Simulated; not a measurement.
Reactions of C₂H₃FSeTe, SMILES `FC([SeH])=C[TeH]`.

Calculated with an electronic-structure code (gas phase, PBE0-D4/def2-TZVP geometries, no zero-point term in ΔE). CBS: MP2 limit from def2 TZ/QZ plus the TZ coupled-cluster correction, frozen cores. This one scheme is used for every species, atoms too. For atomizations the MP2-based limit and the directly extrapolated one differ by several kJ/mol either way, and by 10 to 25 for some Ge, Se and Sn compounds, so smaller differences from it don't rank the levels. Double bonds are as drawn, so ΔE can hold a change between cis and trans. Functionals use def2-TZVPP. Open shells (•) are unrestricted, without spin–orbit coupling. Spin–orbit coupling would lower the free atoms: a little for C, F; clearly for Se; strongly for Te. def2 core potentials past Kr. Bonds to Ge, Se, Te are less sure, by a few kJ/mol each and by 10 to 20 or more in all where they break to atoms, as the def2 sets lack core-valence functions. Scalar relativity is left out up to krypton. Each species was taken in one conformer, which may not be the lowest.

```json
{"reaction": "`F/C([SeH])=C\\[TeH]` → 2 C• + F• + 3 H• + Se• + Te•", "CCSD(T)/CBS(def2) (eV)": "27.68"}
{"reaction": "`F/C([SeH])=C\\[TeH]` + `CNC` → `CNC[TeH]` + `C=C(F)[SeH]`", "CCSD(T)/CBS(def2) (eV)": "?"}
{"reaction": "`F/C([SeH])=C\\[TeH]` + `C=[CH][GeH3]` → `C=[C]([GeH3])[TeH]` + `C=C(F)[SeH]`", "CCSD(T)/CBS(def2) (eV)": "?"}
{"reaction": "`F/C([SeH])=C\\[TeH]` + `CBC=O` → `O=CB[TeH]` + `C/C=C(\\F)[SeH]`", "CCSD(T)/CBS(def2) (eV)": "?"}
{"reaction": "`F/C([SeH])=C\\[TeH]` + CH₄ → `C/C=C(\\F)[SeH]` + H₂Te", "CCSD(T)/CBS(def2) (eV)": "0.10"}
{"reaction": "`F/C([SeH])=C\\[TeH]` + `CC(O)O` → `CC(O)(O)[TeH]` + `C=C(F)[SeH]`", "CCSD(T)/CBS(def2) (eV)": "0.18"}
{"reaction": "`F/C([SeH])=C\\[TeH]` + `CCC` → `CC(C)[TeH]` + `C=C(F)[SeH]`", "CCSD(T)/CBS(def2) (eV)": "-0.02"}
{"reaction": "`F/C([SeH])=C\\[TeH]` + `CBO` → `OB[TeH]` + `C/C=C(\\F)[SeH]`", "CCSD(T)/CBS(def2) (eV)": "-0.40"}
{"reaction": "`F/C([SeH])=C\\[TeH]` + `FC1CO1` → `FC1([TeH])CO1` + `C=C(F)[SeH]`", "CCSD(T)/CBS(def2) (eV)": "0.18"}
{"reaction": "`F/C([SeH])=C\\[TeH]` + H₂ → `C=C(F)[SeH]` + H₂Te", "CCSD(T)/CBS(def2) (eV)": "-0.48"}
```

Problem. Fill in the missing values. (An estimate is asked.)

Solution. The program gave: `F/C([SeH])=C\[TeH]` + `CNC` → `CNC[TeH]` + `C=C(F)[SeH]`: +0.04 eV; `F/C([SeH])=C\[TeH]` + `C=[CH][GeH3]` → `C=[C]([GeH3])[TeH]` + `C=C(F)[SeH]`: -0.08 eV; `F/C([SeH])=C\[TeH]` + `CBC=O` → `O=CB[TeH]` + `C/C=C(\F)[SeH]`: -0.74 eV.

Largest T1 diagnostic: 0.017, for `O=CB[TeH]`.

Wall times of runs on species here (2 to 12 atoms): PBE0-D4/def2-TZVPP single point (20 runs), 0.05 to 7 s each; PBE0-D4/def2-TZVP relaxation (20 runs), 0.15 s to 5.3 min each; CCSD(T)/def2-TZVPP single point (20 runs), 0.1 s to 6.5 min each; PBE0-D4/def2-TZVP vibrational analysis (18 runs), 0.15 s to 5.1 min each. They ran on 2 to 4 threads of various AMD EPYC, Arm Neoverse and Intel Xeon processors (where recorded). Some hosts were shared, and the program was a development build.
